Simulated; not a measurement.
`[SiH3]O[SiH2]Br` + H₂ → `[SiH3]O[SiH3]` + HBr at 700 K and 1 bar (hydrogenolysis of the Si–Br bond).

Program: an electronic-structure code. Geometries: PBE0-D4/def2-TZVP. ΔE: electronic, gas phase. CCSD(T)/CBS is the MP2 limit (def2-TZVPP, def2-QZVPP) plus CCSD(T) − MP2 in def2-TZVPP, frozen cores. This one scheme is used for every species. For Br outer-core shells are correlated without core-valence functions, which leaves a few kJ/mol of doubt a bond. Scalar relativity is left out up to krypton. Each species was taken in one conformer, which may not be the lowest.

| species | CCSD(T)/CBS energy (Eh) | H − E (kJ/mol) | S (J/(mol·K)) |
| --- | --- | --- | --- |
| `[SiH3]O[SiH2]Br` | -3229.78766 | 201.3 | 485.6 |
| H₂ | -1.17544 | 46.8 | 155.3 |
| `[SiH3]O[SiH3]` | -657.01000 | 210.4 | 431.2 |
| HBr | -2573.91920 | 36.5 | 223.7 |

H − E and S are ideal-gas, rigid-rotor, harmonic terms from PBE0-D4/def2-TZVP, for one conformer and one mirror image of each species. The MP2-based limit puts H₂ 0.8 mEh under its directly extrapolated value; such offsets cancel only in part. 1 Eh = 2625.50 kJ/mol, R = 8.31446 J/(mol·K).

Problem. By hand: ΔE, ΔH, ΔS and ΔG.

Solution. ΔE = (-657.01000) + (-2573.91920) − (-3229.78766) − (-1.17544) = 0.03390 Eh = 89.0 kJ/mol. Δ(H − E) = 210.4 + 36.5 − 201.3 − 46.8 = -1.2, so ΔH = 87.8 kJ/mol. ΔS = 431.2 + 223.7 − 485.6 − 155.3 = 14.0 J/(mol·K). ΔG = 87.8 − 700 × (14.0)/1000 = 78.0 kJ/mol.

Problem. By hand: the equilibrium constant, and the temperature at which ΔG would vanish if ΔH and ΔS stayed fixed.

Solution. log₁₀ K = −ΔG/(RT ln 10) = -5.8. ΔG = 0 at ΔH/ΔS = 6271 K, far beyond where these terms or the molecules hold.

The number of gas molecules stays the same, so ΔS is small and ΔH decides. A doubt of 5 kJ/mol in ΔE shifts log₁₀ K by 0.4 here. Other conformers and mirror images would add mixing entropy, several J/(mol·K) or more a flexible species. Modes under 60 cm⁻¹, often nearly free rotors, make the harmonic entropy too high. These are equilibria of isolated gas molecules and say nothing of rates. Largest T1 diagnostic: 0.011 (customary marks: 0.02 for closed shells, 0.045 for open ones).

Wall-clock times of runs on species here (2 to 9 atoms): PBE0-D4/def2-TZVPP single point (4 runs), 0.05 to 4.5 s each on 2 to 4 threads; CCSD(T)/def2-QZVPP single point (2 runs), 0.15 to 6.5 s each on 2 threads; PBE0-D4/def2-TZVP relaxation (4 runs), 0.15 to 25 s each on 2 to 4 threads, plus one NVIDIA H100 GPU for one of the runs; PBE0-D4/def2-TZVP vibrational analysis (4 runs), 0.15 to 53 s each on 2 to 4 threads, plus one NVIDIA H100 GPU for one of the runs. They ran on AMD EPYC 7R13 or Arm Neoverse V2 (where recorded). Some hosts and some GPUs were shared with other jobs. The program was a development build.
